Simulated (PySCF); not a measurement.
**17O chemical shifts**

Theory: GFN2-xTB structure, shieldings: GIAO PBE0/pcSseg-1, in PySCF 2.14 (one conformer, isolated molecule, fast rotation and ring inversion assumed for equivalent nuclei, non-relativistic).

Shieldings were converted by a linear fit to measured shifts: 17O (scatter 10.7 ppm rms, 12.2 ppm with the 3 outliers that the fit left out vs liquid water, solution or neat liquid). A few per cent of atoms miss by over 2 rms, more outside the fitted compound classes.

Question: Give the 17O shifts of `CO[Si@@H](Cl)CC1CC1`, `CO[C@@H]1[C@@H]([SiH3])[C@@H]1CCl`, `C=C[SiH2][C@](C)(Cl)CO`, `CO[Si](C)(Cl)OC`, `FC(F)O[C@@H]1O[C@@H]1C(Cl)Cl`, `C/C([SiH3])=C(/Cl)CCO`.

Answer: 
```tsv
compound	environment	δ (ppm)
CO[Si@@H](Cl)CC1CC1	oxygen bonded to C, Si	-8.9
CO[C@@H]1[C@@H]([SiH3])[C@@H]1CCl	ether oxygen	-8.2
C=C[SiH2][C@](C)(Cl)CO	alcohol oxygen	-21.7
CO[Si](C)(Cl)OC	oxygen bonded to C, Si (×2)	1.4
[F:1][CH:2]([F:3])[O:4][C@@H:5]1[O:6][C@@H:7]1[CH:8]([Cl:9])[Cl:10]	O4: ether oxygen	90.9
[F:1][CH:2]([F:3])[O:4][C@@H:5]1[O:6][C@@H:7]1[CH:8]([Cl:9])[Cl:10]	O6: ether oxygen	39.9
C/C([SiH3])=C(/Cl)CCO	alcohol oxygen	-8.1
```

Question: Order these by 17O shift, lowest first.
A. C=C[Si@@H](Cl)[C@H](C)OC
B. COc1[pH]c(C)c(C)c1F
C. CC(C)(C)c1oc(F)cp1

Answer: A (-15.5 ppm, ether oxygen), B (42.4 ppm, ether oxygen), C (264.7 ppm, aromatic ring oxygen).

Time and hardware: 9 timed runs behind this (PBE0/pcSseg-1 NMR shielding; inputs of 14 to 20 atoms) took 18 to 75 s of wall time each (median 45 s), on one thread of various Arm Neoverse and Intel Xeon processors (where recorded). Some hosts were shared with other jobs, which can slow a run.
